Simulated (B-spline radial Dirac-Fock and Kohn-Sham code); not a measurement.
# Core and valence levels of Np⁵⁵⁺

System: the Np⁵⁵⁺ ion, configuration [Kr] 4d2; nuclear rms radius 5.7436 fm (A = 237).

Calculated with a radial B-spline solver, using relaxed Dirac-Fock hole states (ΔSCF) with Breit and QED corrections and a finite nucleus. Correlation energy is missing from these numbers. Energies are counted from the vacuum level.

All terms are in eV, carry their sign (relaxation lowers the binding energy) and add up to the binding energy; ⟨r⟩ is the mean radius of the orbital in the initial state.

```csv
subshell,−ε (Koopmans),relaxation,Breit,QED,binding energy,⟨r⟩ (bohr)
K,122565.1,-67.58,-501.62,-266.15,121729.8,0.013
L1,25621.1,-27.01,-64.00,-44.42,25485.6,0.056
L2,24799.3,-32.47,-104.07,-3.72,24659.1,0.045
L3,20750.3,-26.68,-55.77,-5.86,20661.9,0.055
M1,8711.7,-6.66,-14.00,-10.76,8680.3,0.143
M2,8347.5,-7.67,-22.59,-1.24,8316.0,0.134
M3,7372.5,-6.06,-11.73,-1.67,7353.0,0.151
M4,6811.8,-8.15,-10.24,0.71,6794.1,0.131
M5,6615.2,-7.49,-7.01,0.23,6600.9,0.136
N1,4069.3,-0.96,-4.57,-3.50,4060.3,0.289
N2,3895.9,-1.10,-7.17,-0.39,3887.3,0.284
N3,3575.3,-0.86,-3.69,-0.55,3570.2,0.309
"N4,5",3300.1,-0.95,-2.37,0.12,3296.9,0.303
```

For the deepest level, K (1s), the Breit terms make up -0.412 % of the binding energy, QED -0.219 % and orbital relaxation -0.056 %.

Spin-orbit splittings: 2p 3997.2 eV, 3p 963.0 eV, 3d 193.2 eV, 4p 317.1 eV.

Going to the tabulated ground configuration of the next ion removes an electron from N4,5 (4d), computed at 3296.9 eV. NIST lists 3338 ± 5 eV as the ionisation energy of this species (theoretical), +41.11 eV from the computed value. Where a p, d or f shell is open in either ion the computed value averages over both j values and all terms, while the table refers to the lowest levels; that difference holds spin-orbit splitting (largest in heavy or highly charged ions), term energies where several electrons share open shells, and correlation, and it can reach 10 % or more.
